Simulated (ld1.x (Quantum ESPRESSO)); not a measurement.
Values are calculated unless marked as measured or tabulated.
Hardness and transferability of assorted potentials

Generated with ld1.x 7.5 (TM, RRKJ, ultrasoft, PAW), atompaw 4.2 or ONCVPSP 4.0.1. The cutoff is in Ry: for ld1.x and atompaw files where the sum of valence levels is converged to 10 mRy in a Bessel basis, for ONCV files where the hardest occupied wave has 1 mHa per electron of residual kinetic energy. The error is the largest all-electron minus pseudo excitation energy over each file’s own four to seven test configurations (ionisations up to +4, promotions, holes and added fractions of an electron), all of which were solved. The labels leave out finer settings (local radius, basis sizes, second energies), which also bear on the numbers. Spin-polarised tests are not counted. The rows are a selection from randomly drawn settings: files with unsolved tests, undetermined cutoffs or missed reference levels are left out.

```csv
element,potential,cutoff (Ry),largest error (meV),bound ghosts
C,"TM, LDA (PZ), scalar-relativistic, rc 1.40/2.00 (sp), local smoothed, core correction no, reference 2s2 2p2",30,+661,none
C,"ultrasoft, PBE, non-relativistic, rc 1.00/2.75/2.55 (spd), local smoothed, core correction no, reference 2s2 2p1.5",30,+144,none
O,"ultrasoft, LDA (PZ), scalar-relativistic, rc 0.80/2.10/1.80 (spd), local smoothed, core correction yes, reference 2s2 2p4",45,+366,none
Mn,"TM, PBE, scalar-relativistic, rc 0.90/1.40/0.85 (spd), local smoothed, core correction yes, reference 3s2 3p6 3d5 4s0 4p0",230,+500,none
Ga,"TM, revPBE, scalar-relativistic, rc 2.10/2.60 (sp), local s, core correction yes, reference 4s1.75 4p1.25",12,-162,none
Zr,"TM, LDA (PZ), scalar-relativistic, rc 3.05/3.65/2.35 (spd), local smoothed, core correction yes, reference 4d2 5s2 5p0",25,-139,none
Te,"TM semilocal, PW91, scalar-relativistic, rc 1.45/2.20/1.05/2.20 (spdf), local d, core correction yes, reference 4d10 5s2 5p4",120,-237,none
Pa,"ultrasoft, PBEsol, scalar-relativistic, rc 2.30/2.85/4.65/1.20 (spdf), local smoothed, core correction no, reference 5f2 6s2 6p6 6d1 7s1 7p0",90,+58,none
```

(1) Fill in the row for Zr: TM, PW91, fully relativistic, rc 3.20/2.35/1.90 (spd), local s, core correction yes, reference 4p6 4d2 5s2 5p0.

(2) Fill in the row for Zr: TM, PBEsol, scalar-relativistic, rc 3.05/4.20/2.55 (spd), local s, core correction no, reference 4d2 5s1 5p1.

Results:

(1) cutoff 30 Ry, largest error -490 meV, bound ghosts: none.

(2) cutoff 25 Ry, largest error +59 meV, bound ghosts: none.

Cost: 10 timed runs behind this took 1 to 5 s of wall time each (median 1.7 s), on one thread (processor not recorded).
